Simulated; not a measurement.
**Energy profile**

The step: CH₅ClSi ([CH3][SiH2][Cl]) + CH₄ → C₂H₈Si (C[SiH2]C) + HCl; bonds formed: Si1–C7, Cl2–H6; bonds broken: Si1–Cl2, H6–C7 (atoms numbered as in the saddle structure below).

Si1  (-0.427, -0.221, 0.742)
Cl2  (0.433, -2.619, 1.229)
H3  (-1.691, -0.965, 0.613)
H4  (0.242, 0.029, 2.030)
C5  (-0.815, 1.493, 0.072)
H6  (0.724, -1.380, -0.028)
C7  (0.946, -0.549, -0.910)
H8  (-1.270, 1.483, -0.921)
H9  (-1.549, 1.923, 0.764)
H10  (0.049, 2.162, 0.058)
H11  (0.192, -0.366, -1.673)
H12  (1.543, 0.333, -0.688)
H13  (1.624, -1.324, -1.288)
(Å)

Electronic energies by CCSD(T) at an estimated basis limit (MP2 extrapolated from triple and quadruple zeta, plus CCSD(T) − MP2 in triple zeta), on PBE0-D4/def2-TZVP structures; C2H9ClSi, singlet; no counterpoise correction. Basis: def2-TZVPP and def2-QZVPP; cores frozen in the correlated methods. Extrapolation: Hartree–Fock as exp(−7.88 √X), correlation as X^−2.97.

Task: Give the profile in eV, counted from the separated reactants. (To be estimated.)

Result: By the calculation:
```
                                                                                                                            point      eV
separated: CH5ClSi (linked as [CH3][SiH2][Cl]; Si1, Cl2, H3, H4, C5, H8, H9, H10; singlet) + CH4 (H6, C7, H11, H12, H13; singlet)   0.000
                                                                                                                  start structure  -0.044
                                                                                                                           saddle   2.885
                                                                                                                    end structure   1.025
separated: C2H8Si (linked as [CH3][SiH2][CH3]; Si1, H3, H4, C5, C7, H8, H9, H10, H11, H12, H13; singlet) + HCl (Cl2, H6; singlet)   1.122
```

T1 diagnostic: at most 0.011.

For scale, one of the runs: CCSD(T)/def2-TZVPP, 272 basis functions, launched by `dft run in.yaml --threads 8 --pin off --events-out ev --progress --plain --max-ram 19148MiB`. Time: 29 s of wall clock on 8 CPU threads of an Intel Xeon 6975P-C; the host was shared. Peak host memory: 7.6 GiB.
